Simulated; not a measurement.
A geometry optimisation was started from the structure below. IrH5, multiplicity 5.

```xyz
6

Ir     0.0055    -0.0439    -0.0591
H      0.0118    -0.0180     1.6715
H      1.7097     0.0236    -0.4200
H     -0.0293     1.7010    -0.3419
H     -1.6871    -0.0005    -0.4005
H     -0.0106    -1.6623    -0.4500
```
Charge 0, spin multiplicity 5.

Level of theory: B3LYP (VWN5)/def2-TZVP with def2 ECPs, unrestricted.

After 11 energy evaluations the energy has fallen by 22.4 kcal/mol and the intended bonds are there, in a shape that is five-coordinate with largest angles of 127° and 127°. The end point (C4v): minimum.

Final distances Ir1–H2 1.675 Å, Ir1–H3 1.654 Å, Ir1–H4 1.654 Å, Ir1–H5 1.654 Å, Ir1–H6 1.654 Å; angles at Ir1 79, 79, 79, 79, 116, 116, 116, 116, 127, 127°.

At this level the state lies 98.4 kcal/mol above the end found at multiplicity 1. At the end point <S²> = 6.00. Spin–orbit coupling is left out, which matters for heavy atoms. Bonds are judged by distance (1.2 times the sum of covalent radii, 1.32 for bridging hydrogen, 1.5 where pieces are held stiffly; atoms across a flat four-ring of two O, N, S or halogen bridges, and doubly bridged s-block atoms, are not joined).
